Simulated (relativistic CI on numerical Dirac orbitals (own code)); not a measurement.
# One change at a time: Rn75+

Base calculation: Dirac-Coulomb-Breit CI, KLI orbitals optimised for each configuration, QED by a radiative potential, unscaled Slater integrals.

Configurations in the expansion (outside the closed core [Ne]): 3s, 3p, 3d, 4s, 4p, 4d, 4f, 5s, 5p, 5d, 5f, 5g, 6s, 6p, 6d. Levels of other configurations are missing.

Variants: (1) valence Slater integrals scaled by 0.9; (2) QED terms removed; (3) non-relativistic limit. Shifts of the energy above 3s ²S1/2, in eV, for the lowest level and the first level of each name with at least 55 % of one term (blank where a level changes its place among those of its configuration and J or its character, or is not in the variant):

| Level | Base | Δ(1) | Δ(2) | Δ(3) |
| --- | --- | --- | --- | --- |
| 3s ²S1/2 | 0.00 | 0.00 | 0.00 | 0.00 |
| 3p ²P°1/2 | 204.10 | 0.00 | +8.23 | -48.66 |
| 3p ²P°3/2 | 974.92 | 0.00 | +7.79 | -819.49 |
| 3d ²D3/2 | 1199.74 | 0.00 | +9.63 | -833.47 |
| 3d ²D5/2 | 1368.93 | 0.00 | +9.23 | -1002.66 |
| 4s ²S1/2 | 4712.85 | 0.00 | +5.60 | -596.15 |
| 4p ²P°1/2 | 4796.65 | 0.00 | +8.94 | -614.19 |
| 4p ²P°3/2 | 5112.43 | 0.00 | +8.74 | -929.97 |
| 4d ²D3/2 | 5197.63 | 0.00 | +9.48 | -933.99 |
| 4d ²D5/2 | 5270.70 | 0.00 | +9.31 | -1007.07 |
| 4f ²F°5/2 | 5313.96 | 0.00 | +9.48 | -1001.64 |
| 4f ²F°7/2 | 5346.28 | 0.00 | +9.39 | -1033.96 |
| 5s ²S1/2 | 6802.11 | 0.00 | +7.52 | -817.08 |
| 5p ²P°1/2 | 6843.97 | 0.00 | +9.18 | -825.38 |
| 5p ²P°3/2 | 7002.57 | 0.00 | +9.08 | -983.97 |
| 5d ²D3/2 | 7044.21 | 0.00 | +9.44 | -985.62 |
| 5d ²D5/2 | 7081.86 | 0.00 | +9.36 | -1023.27 |
| 5f ²F°5/2 | 7103.38 | 0.00 | +9.45 | -1021.07 |
| 5f ²F°7/2 | 7120.00 | 0.00 | +9.40 | -1037.70 |
| 5g ²G7/2 | 7122.94 | 0.00 | +9.43 | -1036.83 |
| 5g ²G9/2 | 7132.77 | 0.00 | +9.40 | -1046.65 |
| 6s ²S1/2 | 7905.45 | 0.00 | +8.34 | -916.68 |

At this charge energies of transitions that change n are usually good to better than 1 %, and those within a shell (Δn = 0) to a few per cent.

Ionisation energy from the two ground configurations alone: base 10286 eV; QED terms removed 10295.4 eV. The NIST ASD value (theoretical) is 10290 eV.

Time and hardware: 4 timed runs behind this took 0.33 to 0.92 s of wall time each, on one thread (processor not recorded).
